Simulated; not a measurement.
Consider the ligand exchange at the Al–O bond: `C#C[O][AlH][CH3]` + HCl → `[CH3][AlH][Cl]` + `C#CO`.

Computed with an electronic-structure code on PBE0-D4/def2-TZVP structures; ΔE is electronic, products minus reactants. CCSD(T)/CBS is the MP2 limit (def2-TZVPP, def2-QZVPP) plus CCSD(T) − MP2 in def2-TZVPP, frozen cores. This one scheme is used for every species. Functionals use def2-TZVPP. Each species was taken in one conformer, which may not be the lowest.

| level | ΔE (kJ/mol) |
| --- | --- |
| BLYP | -6.7 |
| HF/def2-TZVPP | -14.6 |
| SCS-MP2/def2-TZVPP | -6.4 |
| CCSD(T)/def2-TZVPP | -7.3 |

Task: What does CCSD(T)/CBS give? (An estimate is asked.)

Result: the program gave: -9.8 kJ/mol. The listed levels differ from it by 3.1, -4.8, 3.4, 2.5 kJ/mol.

Largest T1 diagnostic among the species: 0.013.

From BLYP to BHLYP (50 % exact exchange), in def2-TZVPP and without D4, ΔE moves by −3.3 kJ/mol. The D4 term adds +3.1 kJ/mol with B3LYP and +1.9 kJ/mol with PBE0; it sums over pairs of atoms, weighted by their polarisabilities, and B3LYP, whose exchange is more repulsive, gets the larger term.

B3LYP here is the variant with VWN-RPA as its local correlation; programs differ in this.

CCSD(T)/CBS has its own doubt, a few kJ/mol and more with outer-core shells, so smaller differences from it don't rank the levels.

Wall times of runs on species here (2 to 10 atoms): PBE0-D4/def2-TZVPP single point (4 runs), 0.2 to 4.3 s each; PBE0-D4/def2-TZVP vibrational analysis (4 runs), 1.5 s to 3.7 min each. They ran on 2 to 4 threads of Arm Neoverse V1 or Arm Neoverse V2 (where recorded). Some hosts were shared with other jobs. The program was a development build.
